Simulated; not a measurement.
Question: All-electron calculation, scalar-relativistic Kohn-Sham, exchange-only LDA, spin-unpolarised, spherical densities, finite nucleus; Fermi nuclear charge, rms radius of each element as measured or else 0.836 A^(1/3) + 0.57 fm. Program: a radial shooting solver on a logarithmic mesh with Libxc functionals. Response by self-consistent Sternheimer equations with the Hartree and adiabatic exchange-only LDA kernel, the relativistic mass of each level held fixed and spin-orbit coupling left out. For heavy and open-shell atoms this level of theory can miss by tens of per cent. Estimate the static dipole polarisabilities of Sg3+ ([Rn] 5f14 6d3) and As ([Ar] 3d10 4s2 4p3) and the C6 coefficients of the three pairs.

Answer: alpha = 11.29 and 40.86 bohr^3; C6 = 76.24 (Sg3+-Sg3+), 147.1 (Sg3+-As), 360.3 (As-As) hartree bohr^6.

Time and hardware: of two timed runs behind this, the shorter took 0.39 s of wall time and the longer 0.99 s, on one thread (processor not recorded).
